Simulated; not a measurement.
Results of a calculation; reference values are marked as such.
All-electron atom: Cm63+ in [Ar] 3d10 4s2 4p3. Level of theory: non-relativistic Kohn-Sham, LDA (Slater exchange, Perdew-Wang correlation), spin-unpolarised, spherical densities, point nucleus; relativity is left out, which matters for an element this heavy (a radial shooting solver on a logarithmic mesh with Libxc functionals).

Radial electron density D(r) = 4 pi r^2 rho(r):

```
   r/bohr * D(r) (the largest magnitude, 172, reaches the edge; | marks zero)
0.0007472 |*
0.0009424 | *
 0.001198 |  *
 0.001523 |   *
 0.001936 |      *
 0.002461 |         *
 0.003104 |             *
 0.003946 |                  *
 0.005016 |                        *
 0.006377 |                              *
 0.008042 |                                   *
  0.01022 |                                      *
    0.013 |                                       *
  0.01652 |                                     *
    0.021 |                                    *
  0.02649 |                                       *
  0.03367 |                                               *
   0.0428 |                                                      *
  0.05441 |                                                     *
  0.06862 |                                              *
  0.08724 |                                            *
   0.1109 |                                                *
    0.141 |                                             *
   0.1792 |                            *
    0.226 |             *
   0.2873 |         *
   0.3653 |     *
   0.4643 | *
   0.5856 *
   0.7444 *
```

D(r) has 3 maxima, at r = 0.0118, 0.0475, 0.120 bohr, and minima at 0.0202, 0.0825 bohr, inside which lie 1.92, 11.38 electrons.

The run behind this needed 0.07 s on one thread (processor not recorded).
